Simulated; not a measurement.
The numbers below are computed, except where a source is named.
Q: Coulomb parameter of the 4d shell of the zirconium ion Zr2+ in the model configuration [Kr] 4d0.5 5p1.5, as a second difference U = [E(n + 0.5) + E(n - 0.5) - 2 E(n)] / (0.5)^2 with all orbitals relaxed. "Bare": the charge of the atom changes with n. "Screened": the 5p shell takes up the change at fixed total charge, which measures U(4d,4d) + U(5p,5p) - 2 U(4d,5p). Level of theory: scalar-relativistic Kohn-Sham, r2SCAN, spin-unpolarised, spherical densities, finite nucleus; meta-GGA in the generalised Kohn-Sham scheme; Fermi nuclear charge, rms radius 4.2694 fm (a radial shooting solver on a logarithmic mesh with Libxc functionals). Estimate both.

A: U(bare) = 10.629 eV, U(screened by 5p) = 1.707 eV, against the Slater integral F0(4d,4d) = 13.340 eV with frozen orbitals.

Time and hardware: 5 timed runs behind this needed 0.09 to 0.1 s of wall time each (median 0.1 s), on one thread (processor not recorded).
